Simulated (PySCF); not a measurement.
Highest orbital energy against ionisation energy along the 6p block

Calculated with PySCF 2.14, no spin-orbit coupling. Each cell gives −ε(HOMO) / ΔSCF in eV; NIST values include spin-orbit coupling, (s) semi-empirical, (t) theoretical.

| species | UHF | LDA | PBE | PBE0 | r2SCAN | NIST (lowest levels) |
| --- | --- | --- | --- | --- | --- | --- |
| Tl (x2c-TZVPPall with one added diffuse shell each of s, p, d, f type, spin-free X2C) | 5.225 / 5.000 | 2.759 / 5.575 | 2.689 / 5.423 | 3.428 / 5.437 | 2.905 / 5.498 | 6.108 |
| Pb (x2c-TZVPPall with one added diffuse shell each of s, p, d, f type, spin-free X2C) | 6.964 / 6.594 | 4.025 / 7.190 | 3.930 / 7.006 | 4.811 / 7.044 | 4.219 / 7.123 | 7.417 |
| Bi (x2c-TZVPPall with one added diffuse shell each of s, p, d, f type, spin-free X2C) | 8.713 / 8.245 | 5.308 / 8.792 | 5.209 / 8.600 | 6.225 / 8.674 | 5.582 / 8.798 | 7.286 |
| Po (x2c-TZVPPall with one added diffuse shell each of s, p, d, f type, spin-free X2C) | 7.991 / 7.297 | 5.186 / 8.650 | 5.005 / 8.338 | 5.959 / 8.317 | 5.212 / 8.291 | 8.418 |
| At (x2c-TZVPPall with one added diffuse shell each of s, p, d, f type, spin-free X2C) | 9.795 / 9.001 | 6.549 / 10.293 | 6.363 / 9.974 | 7.440 / 9.986 | 6.617 / 9.953 | 9.318 |
| Rn (x2c-TZVPPall with one added diffuse shell each of s, p, d, f type, spin-free X2C) | 11.647 / 10.771 | 7.928 / 11.937 | 7.748 / 11.623 | 8.953 / 11.680 | 8.078 / 11.676 | 10.748 |

Problem. How far is −ε(HOMO) from ΔSCF on average for each method, and why?

Solution. UHF 0.57 eV; LDA -3.45 eV; PBE -3.34 eV; PBE0 -2.39 eV; r2SCAN -3.12 eV. Hartree-Fock orbital energies lack relaxation and so exceed the ΔSCF value; semilocal functionals have convex E(N) from self-interaction, so their HOMO lies far too high; exact exchange moves hybrids part of the way back.

Timing: 5 of the runs behind this (PySCF) took 2.8 to 11 s of wall time each (median 5.5 s), on one thread of Arm Neoverse V2. The hosts were shared, so the times are rough. Work shared with other runs, such as the integrals, isn't counted.
